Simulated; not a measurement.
Q: All-electron atom: the curium ion Cm2+ in [Rn] 5f8. Method: scalar-relativistic Kohn-Sham, r2SCAN, spin-unpolarised, spherical densities, finite nucleus; meta-GGA in the generalised Kohn-Sham scheme; Fermi nuclear charge, rms radius 5.8153 fm; hard spherical wall at 3.5 bohr; computed with a radial shooting solver on a logarithmic mesh with Libxc functionals. Some entries of the table are withheld. Estimate them.

| orbital | occ. | eigenvalue (hartree) | <r> (bohr) | <1/r> (bohr^-1) |
|---|---|---|---|---|
| 1s | 2 | -4735.074 | 0.01280 | (1) |
| 2s | 2 | -901.7340 | 0.05370 | 31.31 |
| 2p | 6 | -737.8181 | 0.05065 | 25.52 |
| 3s | 2 | -231.5872 | (2) | 11.51 |
| 3p | 6 | -186.3958 | 0.1438 | (3) |
| 3d | 10 | -149.5549 | (4) | (5) |
| 4s | 2 | -61.01155 | 0.2988 | 5.029 |
| 4p | 6 | -46.22776 | 0.3234 | 4.382 |
| 4d | 10 | -32.13774 | 0.3349 | 3.954 |
| 4f | 14 | -17.55501 | 0.3276 | 3.611 |
| 5s | 2 | -14.05916 | 0.6157 | 2.288 |
| 5p | 6 | -9.41655 | 0.6943 | 1.965 |
| 5d | 10 | -4.70377 | 0.8085 | 1.643 |
| 6s | 2 | -2.36095 | 1.367 | 0.9646 |
| 6p | 6 | -1.26928 | 1.642 | 0.7752 |
| 5f | 8 | -0.46601 | 1.216 | 1.081 |
| 6d | 0 | -0.17851 | 1.977 | 0.6241 |
| 7s | 0 | 0.13895 | 2.177 | 0.6188 |
| 7p | 0 | 0.83094 | 2.173 | 0.6405 |

A: 
(1) 1s <1/r> (bohr^-1): 132.6
(2) 3s <r> (bohr): 0.1386
(3) 3p <1/r> (bohr^-1): 9.889
(4) 3d <r> (bohr): 0.1312
(5) 3d <1/r> (bohr^-1): 9.116

Cost: the run behind this took 0.16 s of wall time on one thread (processor not recorded).
